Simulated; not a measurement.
Values are calculated unless marked as measured or tabulated.
All-electron atom: Rn V in [Hg] 6p2. Level of theory: scalar-relativistic Kohn-Sham, BLYP, spin-polarised, spherical densities, point nucleus; open shells are filled with parallel spins first (spin-orbit coupling, left out, can overturn this in heavy ions) (a radial shooting solver on a logarithmic mesh with Libxc functionals).

Radial electron density D(r) = 4 pi r^2 rho(r):

r (bohr),D(r) (e/bohr),spin D(r)
0.002568,51.91,-0.0000710
0.00299,61.08,-0.0000363
0.003453,70.46,0.0000301
0.004019,80.84,0.000157
0.004642,90.75,0.000363
0.005404,100.7,0.000718
0.006241,109.1,0.00125
0.007265,116.1,0.00211
0.008391,120.4,0.00334
0.009768,121.8,0.00522
0.01128,120.4,0.00774
0.01313,116.5,0.0113
0.01529,111.7,0.0161
0.01766,108.2,0.0215
0.02056,108.0,0.0279
0.02374,113.1,0.0339
0.02764,124.4,0.0386
0.03192,139.0,0.0400
0.03716,154.5,0.0363
0.04291,164.0,0.0271
0.04996,164.3,0.0130
0.05769,155.2,0.000211
0.06716,140.8,-0.00489
0.07757,131.2,0.00489
0.0903,132.4,0.0308
0.1043,143.6,0.0591
0.1214,155.4,0.0721
0.1402,154.2,0.0547
0.1632,135.1,0.0162
0.1885,109.8,-0.00314
0.2195,92.80,0.0298
0.2534,94.19,0.0980
0.295,105.1,0.140
0.3435,107.5,0.0963
0.3967,93.47,0.0155
0.4618,68.44,0.00851
0.5333,47.64,0.134
0.6209,35.84,0.306
0.717,31.76,0.337
0.8347,28.59,0.166
0.964,23.61,-0.0229
1.122,17.09,0.0213
1.296,11.64,0.391
1.509,7.602,0.950
1.743,5.115,1.34
2.029,3.273,1.37
2.343,1.950,1.07
2.727,0.9547,0.633
3.15,0.3947,0.295
3.667,0.1195,0.0981
4.235,0.02879,0.0252
4.93,0.004494,0.00414
5.694,0.0005269,0.000502

D(r) has 4 maxima, at r = 0.00969, 0.0465, 0.129, 0.327 bohr, and minima at 0.0191, 0.0827, 0.232 bohr, inside which lie 1.85, 10.95, 30.07 electrons.

Cost: the calculation behind this took 0.42 s on one thread (processor not recorded).
